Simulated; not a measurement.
A set of 12 reactions (isomerisation), with CCSD(T)/CBS values in kJ/mol:

| reaction | ΔE |
| --- | --- |
| `C[C@@H]1O[C@H]1F` → `C/C(F)=C\O` | -24.4 |
| `[SiH3]B1C[SiH2]O1` → `OB[SiH]1C[SiH2]1` | 154.1 |
| `[F][GeH2][CH2][SiH3]` → `F[CH]([SiH3])[GeH3]` | 193.2 |
| `CSBO[SiH3]` → `CB(S)O[SiH3]` | -56.9 |
| `CC(C)=CC(C)(C)C` → `C[C@@H]1CCCC[C@H]1C` | -73.9 |
| `FC1C=CC1` → `C#CCCF` | 25.1 |
| `BC1=CC1F` → `BCC#CF` | 42.7 |
| `OC1(F)CC1` → `CC1(F)CO1` | 2.5 |
| `[SiH3]/N=C\[SiH2][SiH3]` → `[SiH3]C1[SiH2]N[SiH2]1` | -243.9 |
| `O[SiH2]C[Si](O)(O)O` → `C[SiH](O)[Si](O)(O)O` | 46.4 |
| `C[SiH](S)CCl` → `CCS[SiH2]Cl` | -73.0 |
| `CC1(C)C=N1` → `CC1CC1=N` | -7.6 |

Isolated molecules relaxed with PBE0-D4/def2-TZVP; ΔE leaves out vibrations. CBS: MP2 limit from def2 TZ/QZ plus the TZ coupled-cluster correction, frozen cores. Double bonds are as drawn, so ΔE can hold a change between cis and trans. DFT in def2-TZVPP. B3LYP here is the variant with VWN-RPA as its local correlation; programs differ in this. For Ge outer-core shells are correlated without core-valence functions, which leaves a few kJ/mol of doubt a bond. Scalar relativity is left out up to krypton. One conformer a species, not always the lowest.

(1) Give the mean, mean absolute and largest difference (level minus CCSD(T)/CBS, kJ/mol) for: PBE-D4, r2SCAN-D4, PBE0-D4, B3LYP-D4, B2PLYP, r2SCAN, HF/def2-TZVPP, MP2/def2-TZVPP, SCS-MP2/def2-TZVPP, CCSD/def2-TZVPP, CCSD(T)/def2-TZVPP, MP2/def2-QZVPP, HF/CBS(def2), MP2/CBS(def2). (Best estimate.)

The largest T1 diagnostic in the set is 0.015, for `OB[SiH]1C[SiH2]1` (customary mark 0.02).

CCSD(T)/CBS is a level of theory with its own doubt, and the functionals carry their triple-zeta basis error, so these figures describe this set and don't rank the functionals.

## Answers

(1) Computed: 
```tsv
level	mean	mean absolute	largest
PBE-D4	0.1	13.0	29.7
r2SCAN-D4	0.8	6.9	21.3
PBE0-D4	-0.6	9.5	21.1
B3LYP-D4	-0.1	7.6	28.9
B2PLYP	0.4	4.5	16.7
r2SCAN	0.9	7.1	21.1
HF/def2-TZVPP	1.2	10.2	30.3
MP2/def2-TZVPP	0.7	5.9	-18.9
SCS-MP2/def2-TZVPP	1.5	5.2	11.8
CCSD/def2-TZVPP	0.4	3.2	6.0
CCSD(T)/def2-TZVPP	0.9	2.0	9.0
MP2/def2-QZVPP	0.2	6.4	-24.6
HF/CBS(def2)	1.4	10.3	32.2
MP2/CBS(def2)	-0.2	6.6	-27.8
```

Wall times of runs on species here (9 to 24 atoms): PBE-D4/def2-TZVPP single point (24 runs), 1.4 to 13 s each on 2 to 5 threads, plus one NVIDIA H100 GPU for 4 of the runs; B3LYP-D4/def2-TZVPP single point (24 runs), 2.3 to 22 s each on 2 to 5 threads, plus one NVIDIA H100 GPU for 4 of the runs; PBE0-D4/def2-TZVP relaxation (24 runs), 12 to 63 s each on 2 to 5 threads, plus one NVIDIA H100 GPU for 4 of the runs; PBE0-D4/def2-TZVP vibrational analysis (8 runs), 97 s to 3.6 min each on 2 to 4 threads. They ran on various AMD EPYC, Arm Neoverse and Intel Xeon processors (where recorded). Some hosts and some GPUs were shared, and the program was a development build.
